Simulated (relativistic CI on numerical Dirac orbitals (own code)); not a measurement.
# Th3+: N4,5 absorption edge

Computed with this model: Dirac-Coulomb-Breit CI, KLI orbitals optimised for each configuration, model QED (radiative potential, 1s self-energy scaled to tabulated hydrogen-like ionisation energies), multiplet model of core-to-valence dipole absorption, unscaled Slater integrals; configurations [Rn] 5f → [Kr] 4d9 4f14 5s2 5p6 5d10 5f2 6s2 6p6; 80 K; Lorentzian 3 eV and Gaussian 0.5 eV FWHM. Energies are those of the free ion, without screening or charge transfer. The branching ratio is the share of the lower-energy edge in the whole absorption, uncertain by about 0.02 where the edges overlap. S is read from ⟨S²⟩ = S(S + 1).

free ion: ground-state S = 0.50, centroid 691.27 eV, branching ratio 0.684. Peaks (eV, height): 679.5 (100), 716.5 (46).

The statistical ratio of this edge is 3/5 = 0.600. Values above it arise where the holes sit mainly in the j = l + 1/2 valence subshell or the ground state has high spin; values below it where core-valence Coulomb terms move weight to the upper edge, as in nearly empty shells. At deep edges of heavy elements the radial integrals of the two core levels differ, which raises the baseline.

Strongest unbroadened transitions for free ion:

| Energy (eV) | Relative strength |
| --- | --- |
| 678.39 | 26.6 |
| 678.93 | 29.1 |
| 679.16 | 6.5 |
| 679.34 | 87.6 |
| 679.35 | 14.5 |
| 679.55 | 37.3 |
| 679.93 | 7.9 |
| 680.14 | 100.0 |
| 680.71 | 37.7 |
| 715.78 | 46.1 |
| 715.91 | 27.6 |
| 716.05 | 7.4 |
| 716.44 | 13.9 |
| 716.57 | 16.3 |
| 716.66 | 16.8 |
| 716.93 | 9.2 |
| 716.95 | 10.6 |
| 718.05 | 13.5 |
